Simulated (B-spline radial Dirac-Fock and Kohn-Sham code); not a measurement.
Magnetic form factor of the 5f shell of Fm

System: the free fermium atom, [Rn] 5f12 6d2 (not the ground configuration).

These are calculated numbers from a radial atomic solver; the model is Dirac-Fock orbitals of the configuration average with a finite nucleus. ⟨j_K⟩ is the integral of the 5f radial density with the spherical Bessel function j_K(4πsr), s = sin θ/λ.

```tsv
s (Å⁻¹)	⟨j0⟩	⟨j2⟩	⟨j4⟩	⟨j6⟩
0	1.0000	0.0000	0.0000	0.0000
0.05	0.9727	0.0108	0.0001	0.0000
0.1	0.8967	0.0400	0.0010	0.0000
0.15	0.7866	0.0796	0.0040	0.0002
0.2	0.6596	0.1208	0.0103	0.0008
0.25	0.5302	0.1572	0.0197	0.0022
0.3	0.4090	0.1847	0.0316	0.0046
0.35	0.3020	0.2020	0.0448	0.0081
0.4	0.2120	0.2093	0.0583	0.0126
0.45	0.1395	0.2078	0.0710	0.0178
0.5	0.0835	0.1993	0.0822	0.0237
0.6	0.0133	0.1681	0.0982	0.0360
0.7	-0.0162	0.1286	0.1049	0.0474
0.8	-0.0212	0.0898	0.1030	0.0565
0.9	-0.0139	0.0568	0.0948	0.0624
1	-0.0024	0.0315	0.0824	0.0650
1.1	0.0088	0.0139	0.0682	0.0646
1.2	0.0175	0.0031	0.0539	0.0617
1.4	0.0257	-0.0043	0.0289	0.0507
1.6	0.0242	-0.0014	0.0119	0.0371
```

Radial moments of the shell: ⟨r²⟩ = 1.512, ⟨r⁴⟩ = 5.386, ⟨r⁶⟩ = 45.43 in powers of bohr.
